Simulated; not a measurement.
Saddle point of CH₆FSSi (charge -1), closed shell ([CH₅FSi ([F][CH2][SiH3]) + HS]⁻ → [CH₆FSSi ([F][SiH3][CH2][SH])]⁻; bonds formed: F1–Si3, C2–S4; bonds broken: F1–C2), PBE0-D4/def2-TZVPD structure:

```json
{"atom": "F1", "x (Å)": "-0.5711", "y (Å)": "-1.4240", "z (Å)": "-1.5801"}
{"atom": "C2", "x (Å)": "-0.7570", "y (Å)": "-0.5323", "z (Å)": "-0.0485"}
{"atom": "Si3", "x (Å)": "0.8639", "y (Å)": "0.1686", "z (Å)": "-0.5935"}
{"atom": "S4", "x (Å)": "-1.1150", "y (Å)": "0.6728", "z (Å)": "2.1260"}
{"atom": "H5", "x (Å)": "-0.8121", "y (Å)": "-1.4103", "z (Å)": "0.5720"}
{"atom": "H6", "x (Å)": "-1.6917", "y (Å)": "-0.0695", "z (Å)": "-0.3157"}
{"atom": "H7", "x (Å)": "0.7233", "y (Å)": "0.8836", "z (Å)": "-1.8935"}
{"atom": "H8", "x (Å)": "1.4788", "y (Å)": "1.1780", "z (Å)": "0.3281"}
{"atom": "H9", "x (Å)": "1.8924", "y (Å)": "-0.9029", "z (Å)": "-0.7163"}
{"atom": "H10", "x (Å)": "-0.0116", "y (Å)": "1.4360", "z (Å)": "2.1215"}
```

Energies are electronic, without zero-point energy. Barriers and step energies count from the start structure reached by relaxing down the imaginary mode; all methods use the PBE0-D4 structures, on which another method's saddle can fall below an end. Program: an electronic-structure code. Basis: def2-TZVPPD, with def2-QZVPPD for the basis limit. Cores are frozen in the correlated methods. B3LYP uses VWN-RPA correlation. Extrapolation: Hartree–Fock as exp(−7.88 √X), correlation as X^−2.97.

| method | barrier (kcal/mol) | step energy (kcal/mol) |
| --- | --- | --- |
| SPW92 | 15.56 | -29.17 |
| PBE-D4 | ? | -25.53 |
| BLYP-D4 | 10.02 | -23.85 |
| r2SCAN-D4 | ? | -26.42 |
| B97M-V | 16.84 | -27.03 |
| PBE0-D4 | 19.26 | -25.80 |
| B3LYP-D4 | 15.05 | -24.43 |
| r2SCAN0-D4 | 19.64 | -26.48 |
| BHLYP-D4 | 20.27 | -24.46 |
| CAM-B3LYP-D4 | 17.99 | -25.65 |
| wB97X-V | 20.35 | -25.58 |
| wB97M-V | 19.36 | -25.53 |
| B2PLYP | 15.65 | -25.68 |
| PBE-QIDH | 21.12 | -27.17 |
| RPA on PBE | ? | -24.56 |
| HF | 24.33 | -19.98 |
| MP2 | 19.21 | -28.36 |
| CCSD | 21.11 | -25.37 |
| CCSD(T) | 18.63 | -25.97 |

Question: Fill in the withheld barriers. (Judge from chemistry; the value comes from the calculation.)

Answer: By the calculation: RPA on PBE 16.19; r2SCAN-D4 14.84; PBE-D4 13.46 kcal/mol. Each is the energy of the saddle less that of the start structure, by the same method.

For comparison, the barrier by CCSD(T) at an estimated basis limit (MP2 extrapolated from triple and quadruple zeta, plus CCSD(T) − MP2 in triple zeta) is 18.79 kcal/mol.

T1 diagnostic: at most 0.019.

Labels in which every atom is bracketed show which atoms are joined, not bond orders.

For scale, one of the runs: CCSD(T)/def2-TZVPPD, 278 basis functions, launched by `dft run in.yaml --threads 8 --pin off --events-out ev --progress --plain --max-ram 19148MiB`. Time: 25 s of wall clock on 8 CPU threads of an Intel Xeon 6975P-C; the host was shared. Peak host memory: 8 GiB.
